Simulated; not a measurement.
The numbers below are computed, except where a source is named.
Species: the astatine ion At+. Configuration: [Xe] 4f13 5d10 6s2 6p5 (not the ground configuration).

Level of theory: Dirac Kohn-Sham, PBE, spin-unpolarised, spherical densities, point nucleus; open shells fill j = l - 1/2 first (a radial shooting solver on a logarithmic mesh with Libxc functionals).

Energy parts (Ry):
total: -45840.2398
kinetic: 54153.5668
electron-nucleus: -116513.5764
Hartree: 17347.9928
exchange-correlation: -828.2230

Orbitals (lengths in bohr, moments of r in powers of bohr; r(max) is where P^2 peaks):
\begin{tabular}{lrrrr}
orbital & occ. & eigenvalue (Ry) & <r> & r(max) \\ \hline
1s1/2 & 2 & -7040.413 & 0.01528 & 0.009289 \\
2s1/2 & 2 & -1277.110 & 0.06356 & 0.05453 \\
2p1/2 & 2 & -1227.948 & 0.05196 & 0.03964 \\
2p3/2 & 4 & -1036.821 & 0.06126 & 0.04771 \\
3s1/2 & 2 & -313.5602 & 0.1652 & 0.1535 \\
3p1/2 & 2 & -291.3604 & 0.1559 & 0.1428 \\
3p3/2 & 4 & -248.2719 & 0.1728 & 0.1590 \\
3d3/2 & 4 & -212.2534 & 0.1498 & 0.1231 \\
3d5/2 & 6 & -203.2000 & 0.1549 & 0.1275 \\
4s1/2 & 2 & -75.56255 & 0.3621 & 0.3435 \\
4p1/2 & 2 & -65.83059 & 0.3622 & 0.3404 \\
4p3/2 & 4 & -54.98454 & 0.3968 & 0.3726 \\
4d3/2 & 4 & -39.24849 & 0.3978 & 0.3622 \\
4d5/2 & 6 & -37.21694 & 0.4086 & 0.3718 \\
4f5/2 & 6 & -16.74226 & 0.4092 & 0.3234 \\
4f7/2 & 7 & -16.25241 & 0.4148 & 0.3276 \\
5s1/2 & 2 & -15.11867 & 0.7796 & 0.7309 \\
5p1/2 & 2 & -11.59208 & 0.8220 & 0.7597 \\
5p3/2 & 4 & -9.30337 & 0.9041 & 0.8318 \\
5d3/2 & 4 & -4.23362 & 1.064 & 0.9292 \\
5d5/2 & 6 & -3.91970 & 1.098 & 0.9553 \\
6s1/2 & 2 & -2.20429 & 1.862 & 1.662 \\
6p1/2 & 2 & -1.35918 & 2.175 & 1.882 \\
6p3/2 & 3 & -1.08154 & 2.455 & 2.111 \\
\end{tabular}

The highest occupied level is 6p3/2 at -14.715 eV. Summed over all electrons, <r^2> = 65.36 bohr^2, which gives a Langevin (diamagnetic) susceptibility term of -51.8 x 10^-6 cm^3/mol.

Time and hardware: the calculation behind this took 0.19 s (wall time) on one thread (processor not recorded).
